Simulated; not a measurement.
Electron density at the nucleus (e/bohr^3) across the periodic table, neutral atoms in their NIST ground configurations, period by period with the f blocks last; some elements are not shown. Method: scalar-relativistic Kohn-Sham, LDA (Slater exchange, Perdew-Wang correlation), spin-polarised, spherical densities, finite nucleus; open shells are filled with parallel spins first (spin-orbit coupling, left out, can overturn this in heavy ions); Fermi nuclear charge, rms radius of each element as measured or else 0.836 A^(1/3) + 0.57 fm; computed with a radial shooting solver on a logarithmic mesh with Libxc functionals.

He 3.53
Li 13.6  Be 35.1  B 71.8  C 128  N 208  O 317  F 459  Ne 640
Mg 1.15e+03  Al 1.49e+03  Si 1.9e+03  P 2.37e+03  S 2.93e+03  Cl 3.58e+03  Ar 4.32e+03
K 5.18e+03  Ca 6.15e+03  Sc 7.25e+03  Ti 8.49e+03  V 9.89e+03  Cr 1.14e+04  Mn 1.32e+04  Fe 1.51e+04  Co 1.73e+04  Ni 1.97e+04  Cu 2.23e+04  Zn 2.52e+04  Ga 2.84e+04  Ge 3.19e+04  As 3.58e+04  Se 4.01e+04  Br 4.48e+04  Kr 4.99e+04
Rb 5.55e+04  Sr 6.17e+04  Zr 7.58e+04  Nb 8.37e+04  Mo 9.23e+04  Tc 1.02e+05  Ru 1.12e+05  Rh 1.23e+05  Pd 1.35e+05  Ag 1.49e+05  Cd 1.63e+05  In 1.79e+05  Sn 1.96e+05  Sb 2.14e+05  Te 2.34e+05  I 2.56e+05  Xe 2.79e+05
Cs 3.05e+05  Ba 3.33e+05  Lu 1.17e+06  Hf 1.28e+06  Ta 1.39e+06  W 1.51e+06  Re 1.64e+06  Os 1.78e+06  Ir 1.94e+06  Pt 2.11e+06  Au 2.29e+06  Hg 2.49e+06  Tl 2.71e+06  Pb 2.94e+06  Bi 3.2e+06  Po 3.47e+06  At 3.79e+06  Rn 4.08e+06
Fr 4.44e+06  Ra 4.83e+06  Lr 1.77e+07  Rf 1.94e+07  Db 2.13e+07  Sg 2.33e+07  Bh 2.55e+07  Hs 2.81e+07
La 3.63e+05  Ce 3.96e+05  Pr 4.32e+05  Nd 4.7e+05  Pm 5.12e+05  Sm 5.55e+05  Eu 6.03e+05  Gd 6.56e+05  Tb 7.17e+05  Dy 7.74e+05  Ho 8.44e+05  Er 9.16e+05  Tm 9.98e+05  Yb 1.08e+06
Ac 5.29e+06  Th 5.7e+06  Pa 6.27e+06  U 6.74e+06  Np 7.43e+06  Pu 7.99e+06  Am 8.71e+06  Cm 9.61e+06  Bk 1.05e+07  Cf 1.14e+07  Es 1.25e+07  Fm 1.36e+07  Md 1.49e+07  No 1.63e+07

Cost: 105 timed runs behind this needed 0.04 to 3.2 s of wall time each (median 0.23 s), on one thread (processor not recorded).
